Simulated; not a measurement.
Isolated molecules relaxed with PBE0-D4/def2-TZVP; ΔE leaves out vibrations. CCSD(T)/CBS adds triple-zeta CCSD(T) − MP2 to the extrapolated MP2 energy (def2 sets, frozen cores). DFT in def2-TZVPP. For V outer-core shells are correlated without core-valence functions, which leaves a few kJ/mol of doubt a bond. Scalar relativity is left out up to krypton. Each species was taken in one conformer, which may not be the lowest.

Consider the formal exchange of groups at a V–O bond: `[O]=[V]([OH])([OH])[F]` + `COCC=S` → `C[O][V](=[O])([OH])[F]` + `OCC=S`.

`[O]=[V]([OH])([OH])[F]`:

Z-matrix (Å, degrees):
```
V
O 1 1.753
O 1 1.752 2 109.6
O 1 1.552 2 109.1 3 -119.3
F 1 1.733 2 109.9 3 120.9
H 2 0.961 1 122.1 3 123.8
H 3 0.962 1 122.1 2 -123.8
```

`COCC=S`:

```xyz
11

C     1.064    0.869   -0.701
O     0.088   -0.052   -1.123
C    -0.336   -0.896   -0.091
C    -1.211   -0.208    0.911
S    -1.351   -0.610    2.459
H     1.953    0.355   -0.313
H     1.345    1.463   -1.570
H     0.685    1.541    0.081
H     0.506   -1.384    0.419
H    -0.939   -1.684   -0.561
H    -1.806    0.607    0.488
```

`C[O][V](=[O])([OH])[F]`:

```xyz
10

C    -0.494    1.521    0.770
O    -0.472    0.122    0.656
V     0.498   -1.022   -0.208
O     1.521   -0.220   -1.063
O    -0.523   -1.983   -1.271
F     1.346   -2.045    0.914
H    -1.474    1.889    0.456
H     0.283    1.976    0.148
H    -0.329    1.796    1.815
H    -0.357   -2.033   -2.217
```

`OCC=S`:

Cartesian coordinates in Å:
```
O -0.010 0.651 1.375
C -0.598 0.147 0.229
C 0.346 -0.392 -0.783
S 1.945 -0.409 -0.599
H 0.950 0.537 1.265
H -1.204 0.919 -0.275
H -1.305 -0.665 0.473
H -0.124 -0.788 -1.685
```

```
                 species  revPBE-D4 energy (Eh)
`[O]=[V]([OH])([OH])[F]`            -1270.91417
                `COCC=S`             -591.28161
`C[O][V](=[O])([OH])[F]`            -1310.22263
                 `OCC=S`             -551.98246
```

Work out ΔE.

ΔE = (-1310.22263) + (-551.98246) − (-1270.91417) − (-591.28161) = -0.00931 Eh = -0.25 eV. CCSD(T)/CBS gives -0.18 eV.

Largest T1 diagnostic among the species: 0.032, so the coupled-cluster value is less sure than usual.

In def2-TZVPP, CCSD(T) changes the Hartree–Fock value by −0.10 eV (the triples alone add −0.04 eV) and MP2 changes it by −0.15 eV. From BLYP to BHLYP (50 % exact exchange), in def2-TZVPP and without D4, ΔE moves by +0.09 eV. Leaving LDA and LC-ωPBE aside and taking each functional with its dispersion term where it has one, the values, not all of them listed here, spread over 0.13 eV, from PBE-D4 to ωB97M-V. LDA lies −0.07 eV from PBE without D4.

Wall-clock times of runs on species here (7 to 11 atoms): revPBE-D4/def2-TZVPP single point (4 runs), 1.8 to 3 s each on 2 to 4 threads, plus one NVIDIA H100 GPU for one of the runs; LC-wPBE/def2-TZVPP single point (3 runs), 2.7 to 4 s each on 2 to 4 threads, plus one NVIDIA H100 GPU for one of the runs; wB97M-V/def2-TZVPP single point (4 runs), 7 to 14 s each on 2 to 4 threads, plus one NVIDIA H100 GPU for one of the runs; CCSD(T)/def2-TZVPP single point (4 runs), 9.5 s to 3.3 min each on 2 to 4 threads, plus one NVIDIA H100 GPU for one of the runs. They ran on AMD EPYC 7R13 or Arm Neoverse V1 (where recorded). Some hosts and some GPUs were shared, so the times are rough. The program was a development build.
